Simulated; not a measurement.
A structure relaxed at PBE0-D4/def2-TZVP, charge 0, multiplicity 1:

```
atom    x (Å)    y (Å)    z (Å)
  N1   1.6245  -0.8097  -0.4990
  B2   0.4812  -0.5312   0.2532
  N3  -0.4545   0.4712  -0.1974
  C4  -1.6123   0.8438   0.4394
  O5  -2.0256   0.3896   1.4721
  H6   1.8710  -0.3597  -1.3639
  H7   2.2890  -1.5022  -0.2054
  H8   0.2702  -1.1150   1.2666
  H9  -0.2875   0.9755  -1.0554
 H10  -2.1561   1.6377  -0.1102
```

Problem. Give its formula and SMILES.

Solution. CH5BN2O, `NBNC=O`.

Problem. Point group (tolerance 0.08 Å, 0.16 Å for H)?

Solution. Cs.

Problem. Summarise the bond lengths by kind.

Solution. 2 × B–N 1.397 to 1.443 Å; 3 × H–N 1.004 to 1.009 Å; 1 × B–H 1.188 Å; 1 × C–N 1.373 Å; 1 × C–O 1.201 Å; 1 × C–H 1.108 Å.

Program: an electronic-structure code.

Wall-clock time of a run on this molecule: PBE0-D4/def2-TZVP vibrational analysis, 4.6 min. It ran on 2 threads of Arm Neoverse N1. Shared host; development build.
